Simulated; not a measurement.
Fr IV, 84 electrons, occupied as [Hg] 6p4. All-electron calculation, scalar-relativistic Kohn-Sham, PBE, spin-polarised, spherical densities, point nucleus; open shells are filled with parallel spins first (spin-orbit coupling, left out, can overturn this in heavy ions). Program: a radial shooting solver on a logarithmic mesh with Libxc functionals. Some entries of the table are withheld. Estimate them.

orbital,occ.,eigenvalue (hartree),<r^2> (bohr^2)
1s up,1,-3728.173,0.0003051
1s down,1,-3728.171,0.0003051
2s up,1,-682.8610,0.004594
2s down,1,-682.8600,0.004594
2p up,3,-577.1003,0.004005
2p down,3,-577.0986,0.004006
3s up,1,-169.2213,0.02945
3s down,1,-169.2200,0.02945
3p up,3,-139.4292,0.03102
3p down,3,-139.4276,0.03102
3d up,5,-111.4219,0.02575
3d down,5,-111.4205,0.02575
4s up,1,-41.72596,0.1382
4s down,1,-41.72371,0.1382
4p up,3,-31.97936,0.1597
4p down,3,-31.97698,0.1597
4d up,5,-21.44347,0.1764
4d down,5,-21.44081,0.1764
4f up,7,-10.00705,0.1863
4f down,7,-10.00414,0.1862
5s up,1,-9.17973,0.6279
5s down,1,-9.17345,0.6279
5p up,3,-6.30228,0.8061
5p down,3,-6.29613,0.8049
5d up,5,-3.14078,1.213
5d down,5,-3.12907,1.202
6s up,1,-2.03189,3.261
6s down,1,-1.97824,3.234
6p up,3,(1),4.783
6p down,1,(2),4.835
7s up,0,-0.71098,(3)
7s down,0,-0.68544,(4)
5f up,0,-0.62439,5.518
5f down,0,-0.57927,5.696

Answer. 
(1) 6p up eigenvalue (hartree): -1.37992
(2) 6p down eigenvalue (hartree): -1.31914
(3) 7s up <r^2> (bohr^2): 14.85
(4) 7s down <r^2> (bohr^2): 15.26

Timing: the calculation behind this took 0.26 s of wall time on one thread (processor not recorded).
